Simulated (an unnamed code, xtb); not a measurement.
# Relative energy of two structures of C2FLiS

Structure X is a singlet given by its coordinates and structure Y is a singlet given by its coordinates. Both are isolated molecules in the gas phase, relaxed with r2SCAN-D4/def2-SVP.

X (Å):

```json
{"atom": "C", "x (Å)": "0.0840", "y (Å)": "0.0740", "z (Å)": "0.0797"}
{"atom": "C", "x (Å)": "-0.2870", "y (Å)": "0.2921", "z (Å)": "1.3137"}
{"atom": "F", "x (Å)": "-0.8783", "y (Å)": "0.3430", "z (Å)": "-1.0098"}
{"atom": "Li", "x (Å)": "0.6900", "y (Å)": "-0.2657", "z (Å)": "-1.6981"}
{"atom": "S", "x (Å)": "-0.4996", "y (Å)": "0.4761", "z (Å)": "2.8708"}
```

Close contacts (Å): C1–C2 1.31, C1–F3 1.48, C1–Li4 1.91, C2–S5 1.58, F3–Li4 1.82.

Y (Å):

```
atom    x (Å)    y (Å)    z (Å)
   C  -0.4696   0.8736  -0.3921
   C   0.0116  -0.2246   0.0815
   F  -1.7767   1.3299  -0.1333
  Li  -1.9000  -0.5646  -0.5409
   S   0.7175  -1.6404   0.4116
```

Close contacts (Å): C1–C2 1.29, C1–F3 1.41, C1–Li4 2.03, C2–Li4 2.04, C2–S5 1.62, F3–Li4 1.94, Li4–S5 2.99.

Energies in hartree; the thermal terms are from r2SCAN-D4/def2-SVP harmonic frequencies (ideal gas, rigid rotor, one conformer each, 298.15 K, 1 atm) and include the zero-point energy:

```
                                X           Y
E, CCSD(T)/def2-TZVPP  −580.972177  −580.967180
    zero-point energy     0.012843     0.012596
         H(298 K) − E     0.019202     0.019202
         G(298 K) − E    −0.016078    −0.016818
```

Task: Work out ΔE, ΔE₀, ΔH and ΔG for X → Y in kJ/mol (1 Eh = 2625.50 kJ/mol) and the equilibrium ratio [Y]/[X].

Result: 1. ΔE = −580.967180 − (−580.972177) = +0.004997 Eh = +13.12 kJ/mol.
2. ΔE₀ = ΔE + ΔZPE = +0.004997 + (−0.000247) Eh = +12.47 kJ/mol.
3. ΔH = ΔE + (0.000000) Eh = +13.12 kJ/mol.
4. ΔG = ΔE + (−0.000740) Eh = +11.18 kJ/mol, so ΔS = (ΔH − ΔG)/T = +6.5 J/(mol K).
5. kT = 0.9442 mEh, so K = [Y]/[X] = exp(−ΔG/kT) = exp(−4.51) ≈ 0.011.

Structure X is favoured at this temperature. An error of 4 kJ/mol in ΔG would change K by a factor of 5. Large T1 diagnostics make the coupled-cluster value less sure. Mirror images and further conformers aren't counted.

Other levels gave ΔE = +25.4 (GFN2-xTB); +108.9 (HF/STO-3G, GFN2-xTB geometries); +28.5 (r2SCAN-D4/def2-SVP//GFN2-xTB); +16.3 (r2SCAN-D4/def2-SVP); +41.5 (HF/def2-TZVPP); +9.9 (MP2/def2-TZVPP) kJ/mol. The correlated steps freeze 8 core orbitals; the last core shell of Li is correlated, in a basis made for valence electrons. Programs: unnamed code, xtb 6.7.1.

Wall times with 5 atoms in the input: unnamed code (10 runs), 0.16 to 68 s each. They ran on one thread of Arm Neoverse V1. The hosts were shared, and the unnamed code was a development build.
